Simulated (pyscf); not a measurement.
PySCF, gas phase, ωB97X-D3(BJ)/def2-SVP geometries.

### Question
H₃C–CH₂–N(CH₂–CH₃)–Ti(NH₂)(NH₂)–NH₂ → HN=Ti(NH₂)–NH₂ + H₃C–CH₂–NH–CH₂–CH₃
Surface: singlet. Broken: N–Ti, H–N. Formed: H–N. Give ΔE‡ and ΔE from ωB97M-D3(BJ)/def2-TZVP, relative to the reactant's lowest minimum found.

### Answer
ΔE‡ = 165.9 kJ/mol, ΔE = +207.7 kJ/mol. Zero-point energy shifts the barrier by -10.6 kJ/mol. It is an elimination, with an imaginary mode of 1764i cm⁻¹. On the product side the descent ends in an adduct with a N–Ti contact, 169.1 kJ/mol under the separated species and 112.3 kJ/mol under the saddle at ωB97X-D3(BJ)/def2-TZVP. At ωB97M-D3(BJ) the saddle lies under the separated products, which points to a path from their complex (located at ωB97X-D3(BJ) alone), and parting the products costs more than the saddle. What is counted as broken (N–Ti) persists as a longer contact in the product adduct; parting that adduct is a step of its own. At the saddle there is also a short H–Ti contact that neither side keeps. H₃C–CH₂–NH–CH₂–CH₃ lies 28.0 kJ/mol over its isomer H₃C–CH(CH₃)–CH₂–NH₂ (electronic energy, ωB97M-D3(BJ)/def2-TZVP). One saddle was located; it need not be the lowest between these sides.
